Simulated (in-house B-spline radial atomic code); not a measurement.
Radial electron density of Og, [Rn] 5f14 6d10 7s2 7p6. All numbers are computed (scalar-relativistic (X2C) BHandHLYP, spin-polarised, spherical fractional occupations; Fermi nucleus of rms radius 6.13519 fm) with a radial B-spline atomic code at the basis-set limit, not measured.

One-electron X2C: radii and densities carry no picture-change correction, so inner-shell <1/r> comes out high (for 1s by about 2 % at Z = 33, 5 % at 54, 10 % at 75, 30 % at 118) and <r> low.

Columns: r (bohr), 4πr²n(r) (electrons per bohr), bar.

```
0.000169    40.33 #######
0.000214    51.26 #########
 0.00027    63.54 ###########
 0.00034    77.36 #############
0.000429    93.05 ################
0.000541    110.5 ###################
0.000683    129.6 ######################
0.000861    149.9 ##########################
 0.00109    171.2 ##############################
 0.00137    191.4 #################################
 0.00173    210.1 ####################################
 0.00218    224.8 #######################################
 0.00275    233.5 ########################################
 0.00347    233.8 ########################################
 0.00437    224.7 #######################################
 0.00552    206.7 ####################################
 0.00696    184.1 ################################
 0.00878    164.4 ############################
  0.0111    158.1 ###########################
   0.014    172.9 ##############################
  0.0176    206.2 ####################################
  0.0222    242.1 ##########################################
   0.028    254.8 ############################################
  0.0353    232.7 ########################################
  0.0446    199.8 ###################################
  0.0562      201 ###################################
  0.0709    238.5 #########################################
  0.0895      250 ###########################################
   0.113    204.1 ###################################
   0.142    173.4 ##############################
    0.18    195.8 ##################################
   0.226    184.4 ################################
   0.286    116.3 ####################
    0.36    84.67 ###############
   0.454    88.41 ###############
   0.573    71.29 ############
   0.723    45.81 ########
   0.912    31.32 #####
    1.15    21.13 ####
    1.45    12.79 ##
    1.83    7.693 #
    2.31    4.708 #
    2.91    2.573 
    3.67    1.092 
    4.63   0.3283 
    5.84  0.06349 
    7.37 0.006943 
     9.3 0.0003853
```

On this grid the curve has 5 maxima, near 0.00347, 0.028, 0.0895, 0.18, 0.454 bohr.

The 7s up radial function P(r) = rR(r), positive near the nucleus:

```json
{"r (bohr)": "0.000169", "P": "0.06256"}
{"r (bohr)": "0.00027", "P": "0.07831"}
{"r (bohr)": "0.000429", "P": "0.09428"}
{"r (bohr)": "0.000683", "P": "0.1101"}
{"r (bohr)": "0.00109", "P": "0.1241"}
{"r (bohr)": "0.00173", "P": "0.1324"}
{"r (bohr)": "0.00275", "P": "0.1286"}
{"r (bohr)": "0.00437", "P": "0.1032"}
{"r (bohr)": "0.00696", "P": "0.04587"}
{"r (bohr)": "0.0111", "P": "-0.04303"}
{"r (bohr)": "0.0176", "P": "-0.1267"}
{"r (bohr)": "0.028", "P": "-0.1186"}
{"r (bohr)": "0.0446", "P": "0.04922"}
{"r (bohr)": "0.0709", "P": "0.1876"}
{"r (bohr)": "0.113", "P": "-0.05689"}
{"r (bohr)": "0.18", "P": "-0.2229"}
{"r (bohr)": "0.286", "P": "0.2739"}
{"r (bohr)": "0.454", "P": "0.008107"}
{"r (bohr)": "0.723", "P": "-0.4644"}
{"r (bohr)": "1.15", "P": "0.478"}
{"r (bohr)": "1.83", "P": "0.859"}
{"r (bohr)": "2.91", "P": "0.3426"}
{"r (bohr)": "4.63", "P": "0.04478"}
{"r (bohr)": "7.37", "P": "0.001608"}
```

Run time: the run behind this took 0.57 s of wall time on one thread (processor not recorded).
